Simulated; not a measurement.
```yaml
crystal:
  periodic: [false, false, false]
  atoms:
    - {symbol: W, position_ang: [-1.206584, -1.429388, -0.187104]}
    - {symbol: W, position_ang: [0.229761, 0.460003, -0.883219]}
    - {symbol: W, position_ang: [0.849342, 0.729626, 1.482210]}
    - {symbol: Se, position_ang: [-0.139772, 2.683690, 0.481280]}
    - {symbol: Se, position_ang: [0.503862, -1.975419, -1.801416]}
    - {symbol: Se, position_ang: [2.708688, 0.343477, 0.001164]}
    - {symbol: Se, position_ang: [-0.596052, -1.181809, 2.228309]}
    - {symbol: Se, position_ang: [-2.349243, 0.369829, -1.321227]}
basis:
  gaussian: {orbitals: def2-TZVP, initial_orbitals: start.molden}
magnetization: {spin_polarized: true, initial_magnetization: 4}
hamiltonian: {xc: pbe0, dispersion: d4}
scf: {omitted_lower_state_checks: [starts]}
output: {orbitals: {seedname: orbitals}}
```

The file start.molden holds the orbitals of an earlier run on this structure, at another level or in another basis.

```sh
$ dft run in.yaml --threads 4 --pin off --events-out ev --progress --plain --max-ram 6963MiB
```

Question: Does this run fit into the memory that it is given?

Answer: No. It has 360 basis functions, and the program plans for 8 GiB where 7 GiB are given.

Cost: the PBE0-D4/def2-TZVP single point behind this (8 atoms in its input) lasted 7.5 s of wall time on 4 threads of Arm Neoverse V1. The host was shared, and the program was a development build.
